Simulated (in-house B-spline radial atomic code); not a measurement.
Successive ionisation energies of rutherfordium; each step leads to the configuration of the next row (after the last: [Rn] 5f5/2(6) 5f7/2(7)). Dirac energy differences include first-order Breit, QED and recoil terms. NIST's values go from ground level to ground level; the uncertainty of those that are theory runs from under 0.1 % in few-electron ions to several per cent in heavy many-electron ones. Computed with an all-electron radial atomic-structure program (B-spline basis): Dirac-Hartree-Fock, jj configuration that fills j = l - 1/2 first, finite nuclei.

A number in brackets counts the electrons of a j subshell.

```json
{"ion": "Rf", "configuration": "[Rn] 5f14 6d3/2(2) 7s2", "ionisation energy (eV)": "4.79", "tabulated value (eV)": "6.02", "tabulated kind": "tabulated theory", "computed minus tabulated (eV)": "-1.23", "highest orbital": "6d3/2", "largest mean radius (bohr)": "3.4885"}
{"ion": "Rf+", "configuration": "[Rn] 5f14 6d3/2(1) 7s2", "ionisation energy (eV)": "?", "tabulated value (eV)": "?", "tabulated kind": "tabulated theory", "computed minus tabulated (eV)": "?", "highest orbital": "?", "largest mean radius (bohr)": "?"}
{"ion": "Rf2+", "configuration": "[Rn] 5f14 7s2", "ionisation energy (eV)": "?", "tabulated value (eV)": "?", "tabulated kind": "tabulated theory", "computed minus tabulated (eV)": "?", "highest orbital": "?", "largest mean radius (bohr)": "?"}
{"ion": "Rf3+", "configuration": "[Rn] 5f14 7s1", "ionisation energy (eV)": "30.54", "tabulated value (eV)": "31.87", "tabulated kind": "tabulated theory", "computed minus tabulated (eV)": "-1.33", "highest orbital": "7s1/2", "largest mean radius (bohr)": "2.7935"}
{"ion": "Rf4+", "configuration": "[Rn] 5f14", "ionisation energy (eV)": "61.22", "tabulated value (eV)": "64", "tabulated kind": "tabulated theory", "computed minus tabulated (eV)": "-2.78", "highest orbital": "5f7/2", "largest mean radius (bohr)": "1.4883"}
```

(1) Fill in the row of Rf+.

(2) Fill in the row of Rf2+.

(3) Where is the largest jump?

Results:

(1) ionisation energy (eV): 13.25; tabulated value (eV): 14.35; computed minus tabulated (eV): -1.10; highest orbital: 6d3/2; largest mean radius (bohr): 3.163.

(2) ionisation energy (eV): 22.14; tabulated value (eV): 23.84; computed minus tabulated (eV): -1.70; highest orbital: 7s1/2; largest mean radius (bohr): 2.9284.

(3) From Rf to Rf+, by a factor of 2.77 (4.7904 to 13.25 eV); the highest orbital goes from 6d3/2 to 6d3/2.

Timing: 6 timed runs behind this needed 1.4 to 3.3 s of wall time each (median 1.8 s), on one thread (processor not recorded).
